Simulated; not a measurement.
Computed with an electronic-structure code on PBE0-D4/def2-TZVP structures; ΔE is electronic, products minus reactants. CCSD(T)/CBS adds triple-zeta CCSD(T) − MP2 to the extrapolated MP2 energy (def2 sets, frozen cores). DFT in def2-TZVPP. B3LYP here is the variant with VWN-RPA as its local correlation; programs differ in this. For Ge outer-core shells are correlated without core-valence functions, which leaves a few kJ/mol of doubt a bond. Scalar relativity is left out up to krypton. One conformer a species, not always the lowest.

Consider the formal exchange of groups at a C–Al bond: `C[CH2][Al]([SiH3])[Cl]` + `C[O][GeH]` → `C[CH2][Ge][O]C` + `[SiH3][AlH][Cl]`.

```csv
level,ΔE (kJ/mol),difference from CCSD(T)/CBS
PBE-D4,5.7,7.2
r2SCAN-D4,4.0,5.5
PBE0-D4,5.3,6.8
B3LYP-D4,5.4,6.9
ωB97X-V,3.4,4.9
ωB97M-V,6.0,7.5
B2PLYP,3.3,4.8
PBE,6.1,7.6
r2SCAN,3.8,5.3
PBE0,5.3,6.8
B3LYP,6.2,7.7
HF/def2-TZVPP,4.0,5.5
MP2/def2-TZVPP,-2.2,-0.7
SCS-MP2/def2-TZVPP,-1.3,0.2
CCSD/def2-TZVPP,0.9,2.4
CCSD(T)/def2-TZVPP,0.5,2.0
HF/def2-QZVPP,4.3,5.8
MP2/def2-QZVPP,-3.3,-1.8
SCS-MP2/def2-QZVPP,-2.0,-0.5
HF/CBS(def2),4.3,5.8
MP2/CBS(def2),-4.3,-2.8
CCSD/CBS(def2),-1.1,0.4
CCSD(T)/CBS,-1.5,0
```

Largest T1 diagnostic among the species: 0.016.

In def2-TZVPP, CCSD(T) changes the Hartree–Fock value by −3.4 kJ/mol (the triples alone add −0.4 kJ/mol) and MP2 changes it by −6.2 kJ/mol.

CCSD(T)/CBS has its own doubt, a few kJ/mol and more with outer-core shells, so smaller differences from it don't rank the levels.

Wall times of runs on species here (7 to 13 atoms): PBE-D4/def2-TZVPP single point (4 runs), 2 to 7.5 s each on 2 to 4 threads, plus one NVIDIA H100 GPU for one of the runs; PBE0-D4/def2-TZVP vibrational analysis (3 runs), 74 s to 2.7 min each on 2 threads, plus one NVIDIA H100 GPU for one of the runs. They ran on AMD EPYC 7R13 or Arm Neoverse V2 (where recorded). Some hosts and some GPUs were shared, and the program was a development build.
